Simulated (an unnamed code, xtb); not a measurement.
Molecule: HSe, charge 0, multiplicity 2. SMILES: [SeH]

Atoms: Se1, H2. Bonds: Se1-H2.

Optimised bond lengths (Å) and angles (degrees) at several levels: GFN-FF with xtb; GFN1-xTB with xtb; HF/def2-TZVP with the unnamed code; PBE/def2-TZVP with the unnamed code; r2SCAN/def2-TZVP with the unnamed code; B3LYP-D3(BJ)/def2-TZVP with the unnamed code; MP2/def2-TZVP with the unnamed code.

```csv
coordinate,GFN-FF,GFN1-xTB,HF/def2-TZVP,PBE/def2-TZVP,r2SCAN/def2-TZVP,B3LYP-D3(BJ)/def2-TZVP,MP2/def2-TZVP
Se1-H2,1.480,1.449,1.458,1.484,1.470,___,1.466
```

Question: What belongs in the gaps?

Answer: 
- Se1-H2, B3LYP-D3(BJ)/def2-TZVP: 1.475
